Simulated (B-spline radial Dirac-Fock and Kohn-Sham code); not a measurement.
## The Ru-like isoelectronic sequence (44 electrons), Z = 99 to 110

Model: relaxed Dirac-Fock hole states (ΔSCF) with Breit and QED corrections and a finite nucleus. Program: an atomic code on a B-spline grid. Binding energies in eV, tabulated ground configurations ([Kr] 4d8 throughout). Correlation energy is missing from these numbers.

```csv
ion,2p1/2,3s,3p1/2,outermost level,NIST ionisation energy
Es⁵⁵⁺,28808.4,9859.5,9445.7,3486.3 (4d),3449 ± 5
Fm⁵⁶⁺,29675.9,10173.7,9752.6,3599.6 (4d),3561 ± 5
Md⁵⁷⁺,30565.5,10495.4,10066.8,3714.7 (4d),3675 ± 6
No⁵⁸⁺,31477.9,10824.6,10388.5,3831.6 (4d),3790 ± 6
Lr⁵⁹⁺,32413.9,11161.3,10718.0,3950.4 (4d),3906 ± 7
Rf⁶⁰⁺,?,?,?,?,?
Db⁶¹⁺,34360.6,11859.2,11401.2,4193.3 (4d),4145 ± 12
Sg⁶²⁺,35373.2,12220.7,11755.4,4317.6 (4d),4267 ± 15
Bh⁶³⁺,36413.5,12590.8,12118.5,4443.6 (4d),4390 ± 19
Hs⁶⁴⁺,37482.6,12970.1,12490.8,4571.5 (4d),4516 ± 24
Mt⁶⁵⁺,38581.5,13357.9,12872.4,4701.2 (4d),4640 ± 30
Ds⁶⁶⁺,39711.7,13755.4,13263.8,4832.8 (4d),4770 ± 40
```

Question: Fill in the row of Rf⁶⁰⁺.

Answer: 2p1/2 33374.5, 3s 11506.2, 3p1/2 11055.4, outermost 4071.0 (4d), NIST 4025 ± 10 eV.

NIST's values are for the lowest levels; a dash marks a value that is missing or belongs to another shell. Their kind here: theoretical. Where a p, d or f shell is open in either ion the computed value averages over both j values and all terms, while the table refers to the lowest levels; that difference holds spin-orbit splitting (largest in heavy or highly charged ions), term energies where several electrons share open shells, and correlation, and it can reach 10 % or more.
